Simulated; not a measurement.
Spin states of [TeCl2]+, started from a rough parent molecule geometry. Each multiplicity (2, 4) was relaxed separately from this start (or a copy with other small noise):

```xyz
3

Te    -0.0198    -0.0145     1.0331
Cl     1.1057     1.3266    -0.5144
Cl    -1.0860    -1.3121    -0.5187
```

Charge 1. Energies are electronic, without zero-point terms. Only these multiplicities were tried. The multiplicity alone is fixed; the spatial state is the one that the search reached.

Problem. What spin state does PBE/def2-TZVP with def2 ECPs (unrestricted) prefer here?

Solution. Doublet < quartet. The doublet lies lowest; the quartet follows 59.0 kcal/mol above it.

```
state    ΔE (kcal/mol)  <S²>  point group                                                            bonding  Hessian
-------  -------------  ----  -----------  -----------------------------------------------------------------  -------
doublet            0.0  0.75          C2v                                             same bonds, bent, 102°  minimum
quartet           59.0  3.75           Cs  same bonds, bent, 63°, with the ligands Cl···Cl only 2.72 Å apart  minimum
```

- doublet: distances Te1–Cl2 2.273 Å, Te1–Cl3 2.273 Å; angles at Te1 102°.
- quartet: distances Te1–Cl2 2.329 Å, Te1–Cl3 2.810 Å; angles at Te1 63°.

Spin–orbit coupling is left out, which matters for heavy atoms.
